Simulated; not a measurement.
A set of 12 reactions (ligand exchange), with CCSD(T)/CBS values in kJ/mol:

```csv
reaction,ΔE
`C[B](F)[AlH2]` + CH₃OH → `CO[B](C)[AlH2]` + H–F,-3.0
`F[SiH2][N]([SiH3])[GaH2]` + `NB1CS1` → `[GaH2][NH]B1CS1` + `F[SiH2]N[SiH3]`,8.6
`C[SiH](O)[GaH2]` + `[AsH3]` → `[GaH2][AsH2]` + `C[SiH2]O`,-63.9
`N[Si@H](F)N[Si@@H](N)Cl` + `N=CO` → `N[SiH](F)/N=C/O` + `N[SiH](N)Cl`,10.5
`N[Si]Cl` + HCl → `Cl[Si]Cl` + NH₃,-14.6
`[CH3][In]([Cl])[Cl]` + `CCO` → `CC[O][In]([CH3])[Cl]` + HCl,80.4
`O=C(O)C[SiH3]` + `COB(O)O` → `COB(O)O[SiH3]` + `CC(=O)O`,-83.7
`C[SiH2]C(F)S` + PH₃ → `C[SiH2]P` + `FCS`,-32.1
`BN(C)[SiH2]Cl` + CH₃NH₂ → `CN[SiH2]Cl` + `BNC`,-17.7
`C=C[Si](N)(O)O` + H–F → `C=C[Si](O)(O)F` + NH₃,-92.5
`[CH3][SnH]([NH2])[F]` + `CCO` → `CC[O][SnH]([CH3])[F]` + NH₃,-31.3
`[F][Hf]([F])([Cl])[c]1ccccc1` + H–F → `[F][Hf]([F])([F])[Cl]` + `c1ccccc1`,-204.3
```

Isolated molecules relaxed with PBE0-D4/def2-TZVP; ΔE leaves out vibrations. CBS: MP2 limit from def2 TZ/QZ plus the TZ coupled-cluster correction, frozen cores. Small cases extrapolate CCSD(T) itself. Functionals use def2-TZVPP. def2 core potentials past Kr. For As, Ga, Hf, In, Sn outer-core shells are correlated without core-valence functions, which leaves a few kJ/mol of doubt a bond. Scalar relativity is left out up to krypton. One conformer a species, not always the lowest.

Question: Give the mean, mean absolute and largest difference (level minus CCSD(T)/CBS, kJ/mol) for: PBE-D4, PBE0-D4, ωB97X-V, ωB97M-V, B2PLYP, PBE0, HF/def2-TZVPP, MP2/def2-TZVPP, SCS-MP2/def2-TZVPP, CCSD/def2-TZVPP, MP2/def2-QZVPP, HF/CBS(def2), MP2/CBS(def2), CCSD/CBS(def2). (An estimate is asked.)

Answer: The calculation gave: 
| level | mean | mean absolute | largest |
| --- | --- | --- | --- |
| PBE-D4 | 0.0 | 4.5 | 10.7 |
| PBE0-D4 | 1.0 | 4.7 | 11.7 |
| ωB97X-V | -0.2 | 4.7 | -18.9 |
| ωB97M-V | 0.2 | 4.2 | -14.9 |
| B2PLYP | -2.3 | 5.4 | -16.4 |
| PBE0 | -0.1 | 7.1 | 16.3 |
| HF/def2-TZVPP | -2.4 | 14.4 | 33.1 |
| MP2/def2-TZVPP | 0.5 | 2.2 | 7.5 |
| SCS-MP2/def2-TZVPP | -0.1 | 2.2 | -4.1 |
| CCSD/def2-TZVPP | 1.0 | 2.6 | 5.6 |
| MP2/def2-QZVPP | -0.4 | 2.0 | -7.2 |
| HF/CBS(def2) | -3.2 | 14.8 | -34.4 |
| MP2/CBS(def2) | -0.7 | 2.3 | -7.6 |
| CCSD/CBS(def2) | -0.1 | 2.2 | -5.3 |

The largest T1 diagnostic in the set is 0.016, for `[F][Hf]([F])([F])[Cl]` (customary mark 0.02).

CCSD(T)/CBS is a level of theory with its own doubt, and the functionals carry their triple-zeta basis error, so these figures describe this set and don't rank the functionals.

Wall times of runs on species here (2 to 15 atoms): PBE0-D4/def2-TZVPP single point (42 runs), 0.15 to 13 s each on 2 to 4 threads, plus one NVIDIA H100 GPU for 7 of the runs; B97M-V/def2-TZVPP single point (33 runs), 0.45 to 20 s each on 2 to 4 threads, plus one NVIDIA H100 GPU for one of the runs; MP2/def2-QZVPP single point (31 runs), 3.4 to 50 s each on 2 to 4 threads, plus one NVIDIA H100 GPU for 8 of the runs; PBE0-D4/def2-TZVP vibrational analysis (32 runs), 1.2 s to 4.6 min each on 2 to 4 threads, plus one NVIDIA H100 GPU for 3 of the runs. They ran on various AMD EPYC, Arm Neoverse and Intel Xeon processors (where recorded). Some hosts and some GPUs were shared, and the program was a development build.
